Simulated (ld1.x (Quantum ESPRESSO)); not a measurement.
## Transferability test, RRKJ potential for Ti

ld1.x (Quantum ESPRESSO) 7.5 input, shortened:

```
&input
   title='Ti', zed=22., rel=1, dft='PBE', iswitch=3,
   config='[Ar] 3d2 4s2 4p0'
 /
 &inputp
   pseudotype=2, tm=.false., lloc=-1, rcloc=1.05,
   nlcc=.true., rcore=1.20
 /
3
3S  1  0   2.00   0.00  1.55  1.55  0.0
3P  2  1   6.00   0.00  1.40  1.40  0.0
3D  3  2   2.00   0.00  1.60  1.60  0.0
 &test
   configts(1)='3s2 3p6 3d2 4s2 4p0'
 /
```

Occupied shells without a wave of their own: 4s. They enter only through the test configuration that unscreens the potential, and ld1.x also counts them in the model core charge.

Energies are relative to the spin-unpolarised reference configuration 3s2 3p6 3d2 4s2 4p0; without spin polarisation the order of configurations can differ from experiment.

ld1.x takes every shell without a wave as core, so the model core holds the 4s electrons as well and exchange and correlation see them twice. This cancels in the reference configuration, but the file is broken for other ones, and its errors say nothing about a proper core correction.

| valence configuration | charge | ΔE all-electron (eV) | error AE − PS (meV) |
| --- | --- | --- | --- |
| 3s2 3p6 3d2 4s1 4p0 | +1 | 7.347 | -507 |
| 3s2 3p6 3d2 4s0 4p0 | +2 | 20.919 | -1619 |
| 3s2 3p6 3d1 4s0 4p0 | +3 | 47.867 | -2403 |
| 3s2 3p6 3d3 4s1 4p0 | 0 | 1.106 | -201 |
| 3s1 3p6 3d2 4s2 4p0 | +1 | 69.655 | -43 |
| 3s2 3p6 3d0 4s0 4p0 | +4 | 91.153 | -2957 |
| 3s2 3p6 3d2 4s1.5 4p0 | +0.5 | 2.937 | -188 |

Timing: the calculation behind this needed 1.5 s of wall time on one thread (processor not recorded).
